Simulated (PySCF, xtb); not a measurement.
C3H5N2, SMILES c1c[nH]c[nH+]1, charge +1.

GFN2-xTB run with xtb at its own geometry gives an orbital gap of 4.86 eV.

Geometry optimised at r2SCAN-D4/def2-SVP. The isomer is the one that the SMILES or the coordinates give; other isomers of the formula were not compared.

What does M06-2X/def2-TZVP (PySCF) give? (The exact figures need the calculation; the answer reports its results.)

gap 9.28 eV (levels -13.97 and -4.69 eV).
